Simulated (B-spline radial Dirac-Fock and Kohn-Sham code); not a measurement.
**Lv: non-radiative channels of the 2p1/2 vacancy**

System: neutral livermorium, [Rn] 5f14 6d10 7s2 7p4 (predicted ground configuration).

The computed values come from a B-spline atomic structure program: one-electron (LDA, Dirac) transition rates at Dirac-Fock energies. Kinetic energies are configuration averages from the vacuum level; the two-hole energies are estimated from single-hole states.

| transition | kinetic energy (eV) | width (meV) | share (%) |
| --- | --- | --- | --- |
| L2-L3M2 | 1511.8 | 1750 | 24.1 |
| L2-L3M4 | 5587.6 | 978 | 13.4 |
| L2-L3M5 | 6128.5 | 192 | 2.6 |
| L2-L3N2 | 9781.3 | 315 | 4.3 |
| L2-L3N4 | 11143.5 | 229 | 3.1 |
| L2-M1M2 | 19217.8 | 260 | 3.6 |
| L2-M2M2 | 19718.0 | 258 | 3.5 |
| L2-M2M3 | 22971.7 | 423 | 5.8 |
| L2-M2M5 | 24314.3 | 170 | 2.3 |
| L2-M4M5 | 28369.7 | 295 | 4.0 |

Coster-Kronig rates are the weakest part of this model and often come out 1.5 to 2.5 times too large. The listed channels hold 67 % of the non-radiative rate. Summed by principal shells, of 7.28 eV in all: LLM 43.3 %, LMM 25.5 %, LMN 12.5 %, LLN 9.1 %, LMO 3.4 %, LLO 2.4 %.
